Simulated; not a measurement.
Z-matrix (Å, degrees):
```
O
Si 1 1.6608
O 2 1.6608 1 109.85
Si 3 1.6608 2 147.65 1 60.47
O 4 1.6608 3 109.85 2 -60.47
Si 5 1.6608 4 147.65 3 60.47
O 6 1.6608 5 109.85 4 -60.47
Si 7 1.6608 6 147.65 5 60.47
O 8 1.6608 7 109.85 6 60.47
Si 9 1.6608 8 147.65 7 -60.47
O 10 1.6608 9 109.85 8 60.47
O 10 1.6608 11 109.85 9 120.94
Si 12 1.6608 10 147.65 11 -60.47
O 13 1.6608 12 109.85 10 60.47
Si 14 1.6608 13 147.65 12 -60.47
O 15 1.6608 14 109.85 13 -60.47
Si 11 1.6608 10 147.65 12 60.47
O 17 1.6608 11 109.85 10 -60.47
O 2 1.6608 1 109.85 8 60.47
O 17 1.6608 18 109.85 15 -60.47
H 13 1.4800 14 109.09 15 180.00
H 6 1.4800 7 109.09 8 -180.00
H 10 1.4800 11 109.09 17 180.00
H 4 1.4800 3 109.09 2 -180.00
H 2 1.4800 1 109.09 8 180.00
H 17 1.4800 18 109.09 15 -180.00
H 8 1.4800 9 109.09 10 180.00
H 15 1.4800 16 109.09 4 -180.00
```
Charge 0, multiplicity 1.

Predict the dipole moment, HOMO–LUMO gap and HOMO from PBE0-D3(BJ)/def2-SVP // PBE-D3(BJ)/def2-SVP.


The dipole moment is 0.00 D and the HOMO–LUMO gap is 9.39 eV. The HOMO comes out as -8.94 eV.
